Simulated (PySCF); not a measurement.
The vertical singlet excitations below were computed for one of the candidates. Method used: PySCF, TDDFT PBE0/def2-SVPD, vertical, gas phase, core orbitals frozen in the response. Geometries: GFN2-xTB, one conformer each.

| state | E (eV) | f | main configurations (H = HOMO, L = LUMO) |
| --- | --- | --- | --- |
| S1 | 4.79 | 0.0090 | H-1→L (56%), H→L (42%) |
| S2 | 5.27 | 0.057 | H→L (57%), H-1→L (42%) |
| S3 | 6.14 | 0.070 | H→L+1 (83%), H→L+2 (11%) |
| S4 | 6.29 | 0.020 | H→L+2 (84%), H→L+1 (10%) |
| S5 | 6.51 | 0.022 | H-1→L+1 (94%) |
| S6 | 6.60 | 0.137 | H-2→L (83%), H-3→L (11%) |

Question: Which candidate is it? All have the formula C7H9N.
A. `C[C@H]1CCC=C1C#N`
B. `C=N[C@@H]1[C@@H]2C=CC[C@@H]21`
C. `CN(CC#C)CC#C`
D. `CC=C=C[C@H](C)C#N`

Answer: B. Its S1, at 4.79 eV, is the lowest among the candidates; the nearest of the others has S1 at 5.74 eV. S1 is HOMO-1→LUMO (56%), HOMO→LUMO (42%). Löwdin shares by element: HOMO carbon 69% or more (atoms not listed hold the other 31%); LUMO carbon 37% or more, nitrogen 33%, hydrogen 15% or more (atoms not listed hold the other 16%). At the same level the other candidates give, for their lowest levels:
- `C[C@H]1CCC=C1C#N`: 5.86 eV (f 0.290); 6.32 eV (f 0.004); 6.83 eV (f 0.001); 6.89 eV (f 0.002); 7.25 eV (f 0.003); T1 3.56 eV; HOMO -7.55, LUMO -1.22 eV
- `C#CCN(C)CC#C`: 5.85 eV (f 0.017); 6.37 eV (f 0.019); 6.43 eV (f 0.000); 6.51 eV (f 0.007); 6.61 eV (f 0.002); T1 5.36 eV; HOMO -6.68, LUMO 0.46 eV
- `CC=C=C[C@H](C)C#N`: 5.74 eV (f 0.003); 6.14 eV (f 0.002); 6.83 eV (f 0.016); 7.02 eV (f 0.162); 7.28 eV (f 0.041); T1 4.54 eV; HOMO -7.67, LUMO -0.23 eV
Triplets come from the Tamm–Dancoff approximation.

Time and hardware: 4 timed runs behind this (TDDFT PBE0/def2-SVPD; inputs of 17 atoms) needed 28 s to 2 min of wall time each, on one thread of AMD EPYC 9R14 or Arm Neoverse V1 (where recorded). Some hosts were shared, so the times are rough.
